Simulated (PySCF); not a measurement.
Isomers of C3H8O3S, mass 124.019 u with the commonest isotopes. Method: PBE0-D3(BJ)/def2-SVP geometry optimisation, gas phase (PySCF 2.14.0). One conformer each, none proved a minimum here; rigid rotors.

Problem. Order these by radius of gyration √(Σ m r²/M), largest first.
A. `[CH3:1][CH2:2][S:3](=[O:4])(=[O:5])[O:6][CH3:7]` with C1–C2–S3–O4 178°, C2–S3–O6–C7 89°
B. `[CH3:1][CH2:2][O:3][S:4]([CH3:5])(=[O:6])=[O:7]` with C1–C2–O3–S4 -128°, C2–O3–S4–C5 -93°
C. `[CH3:1][CH:2]([CH3:3])[S:4](=[O:5])(=[O:6])[OH:7]` with C1–C2–S4–O5 -173°, C2–S4–O7–H -115°
D. `[CH3:1][S:2](=[O:3])(=[O:4])[CH2:5][CH2:6][OH:7]` with C1–S2–C5–C6 76°, S2–C5–C6–O7 67°, C5–C6–O7–H -54°

Solution. B (1.817 Å), D (1.773 Å), A (1.705 Å), C (1.684 Å).

Problem. Order these by rotational constant C, largest first.
A. `[CH3:1][CH2:2][S:3](=[O:4])(=[O:5])[O:6][CH3:7]` with C1–C2–S3–O4 178°, C2–S3–O6–C7 89° (methyl ethanesulfonate)
B. `[CH3:1][CH:2]([CH3:3])[S:4](=[O:5])(=[O:6])[OH:7]` with C1–C2–S4–O5 -173°, C2–S4–O7–H -115°
C. `[CH3:1][CH2:2][CH2:3][S:4](=[O:5])(=[O:6])[OH:7]` with C1–C2–C3–S4 67°, C2–C3–S4–O5 -77°, C3–S4–O7–H -110°
D. `[CH3:1][CH2:2][O:3][S:4]([CH3:5])(=[O:6])=[O:7]` with C1–C2–O3–S4 -128°, C2–O3–S4–C5 -93° (ethyl methanesulfonate)
E. `[CH3:1][S:2](=[O:3])(=[O:4])[CH2:5][CH2:6][OH:7]` with C1–S2–C5–C6 76°, S2–C5–C6–O7 67°, C5–C6–O7–H -54° (2-(methylsulfonyl)ethanol)

Solution. B (1718 MHz), A (1673 MHz), E (1545 MHz), C (1506 MHz), D (1432 MHz).

Problem. Order these by rotational constant B, smallest first.
A. `[CH3:1][CH2:2][S:3](=[O:4])(=[O:5])[O:6][CH3:7]` with C1–C2–S3–O4 178°, C2–S3–O6–C7 89°
B. `[CH3:1][S:2](=[O:3])(=[O:4])[CH2:5][CH2:6][OH:7]` with C1–S2–C5–C6 76°, S2–C5–C6–O7 67°, C5–C6–O7–H -54° (2-(methylsulfonyl)ethanol)
C. `[CH3:1][CH2:2][O:3][S:4]([CH3:5])(=[O:6])=[O:7]` with C1–C2–O3–S4 -128°, C2–O3–S4–C5 -93° (ethyl methanesulfonate)

Solution. C (1477 MHz), B (1583 MHz), A (2049 MHz).

| SMILES | point group | Ia (u·Å²) | Ib (u·Å²) | Ic (u·Å²) | κ | μa (D) | μb (D) | μc (D) |
| --- | --- | --- | --- | --- | --- | --- | --- | --- |
| CS(=O)(=O)CCO | C1 | 133.24 | 319.35 | 327.12 | -0.97 | 0.27 | 4.41 | 1.18 |
| CCS(=O)(=O)OC | C1 | 172.58 | 246.70 | 302.06 | -0.40 | 0.67 | 3.85 | 1.87 |
| CC(C)S(=O)(=O)O | C1 | 162.80 | 246.33 | 294.09 | -0.52 | 2.25 | 1.00 | 2.74 |
| CCCS(=O)(=O)O | C1 | 129.01 | 318.81 | 335.68 | -0.93 | 0.96 | 3.24 | 1.36 |
| CCOS(C)(=O)=O | C1 | 123.97 | 342.18 | 352.89 | -0.97 | 1.37 | 3.86 | 0.85 |

Timing: 5 timed runs behind this (PBE0-D3(BJ)/def2-SVP geometry optimisation; inputs of 15 atoms) took 68 s to 2.4 min of wall time each (median 1.9 min), on one thread (processor not recorded).
